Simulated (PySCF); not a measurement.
Screening by computed properties: pick the candidate that meets the target.

Each SMILES stands for a single optimised conformer of the isolated species, non-relativistic unless stated; the electronic structure was computed with PySCF and density fitting.

The conformers computed, where there is a choice (atom-mapped SMILES and torsion angles):
- `[CH2:1]=[N:2]/[CH:3]=[CH:4]/[CH2:5][CH3:6]`: C1–N2–C3–C4 -179°, C3–C4–C5–C6 122°
- `[CH:1]#[C:2]/[C:3]([CH3:4])=[C:5](\[C:6]#[N:7])[CH:8]=[CH2:9]`: C3–C5–C8–C9 180°
- `[CH3:1][O:2][C@@:3]1([C:4](=[O:5])[Cl:6])[CH2:7][C@@:8]1([CH3:9])[F:10]`: C1–O2–C3–C4 -81°, O2–C3–C4–O5 170°
- `[H]/[N:1]=[CH:2]\[CH:3]1[CH2:4][CH2:5][CH2:6]1`: N1–C2–C3–C4 27°
- `[CH3:1][CH:2]([CH3:3])[S:4](=[O:5])(=[O:6])[Cl:7]`: C1–C2–S4–O5 175°
- `[CH3:1][S:2][SiH2:3][PH:4][SiH3:5]`: C1–S2–Si3–P4 -41°, S2–Si3–P4–Si5 -68°

(1) Wanted: HOMO–LUMO gap between 6 eV and 6.67 eV (PBE0/pcSseg-1) and dipole moment below 4.4 D (PBE0/pcSseg-1), at GFN2-xTB geometries. Which candidate meets both?
A. `C#C/C(C)=C(\C#N)C=C`
B. `O=S(C(C)C)(=O)Cl`
C. `[H]/N=C\C1CCC1`
D. `CS[SiH2]P[SiH3]`
E. `CO[C@@]1(C(=O)Cl)C[C@@]1(C)F`
F. `C=N/C=C/CC`
G. `Cc1cccc(C#N)c1`

(2) Wanted: smallest rotational constant between 1 GHz and 1.5 GHz (GFN2-xTB) and HOMO energy above -7.6 eV (PBE0/pcSseg-1), at GFN2-xTB geometries. Which candidate meets both?
A. `CC(C)S(=O)(=O)Cl`
B. `[H]/N=C\C1CCC1`
C. `CO[C@@]1(C(=O)Cl)C[C@@]1(C)F`
D. `C=N/C=C/CC`

## Answers

(1) E. Computed values:
```csv
species,HOMO–LUMO gap,dipole moment
C#C/C(C)=C(\C#N)C=C,4.58 eV,4.21 D
C=N/C=C/CC,5.96 eV,1.41 D
Cc1cccc(C#N)c1,6.12 eV,4.95 D
CO[C@@]1(C(=O)Cl)C[C@@]1(C)F,6.62 eV,2.27 D
CS[SiH2]P[SiH3],6.72 eV,1.13 D
[H]/N=C\C1CCC1,7.32 eV,2.60 D
O=S(C(C)C)(=O)Cl,7.66 eV,4.54 D
```

(2) D. Computed values:
```
                     species  smallest rotational constant  HOMO energy
CO[C@@]1(C(=O)Cl)C[C@@]1(C)F                     0.742 GHz     -7.97 eV
                  C=N/C=C/CC                     1.360 GHz     -6.91 eV
            CC(C)S(=O)(=O)Cl                     1.582 GHz     -8.98 eV
              [H]/N=C\C1CCC1                     2.166 GHz     -7.20 eV
```

Time and hardware: 7 timed runs behind this (PBE0/pcSseg-1 NMR shielding; inputs of 14 to 18 atoms) took 15 to 42 s of wall time each (median 28 s), on one thread of various AMD EPYC, Arm Neoverse and Intel Xeon processors (where recorded). Some hosts were shared with other jobs, which can slow a run.
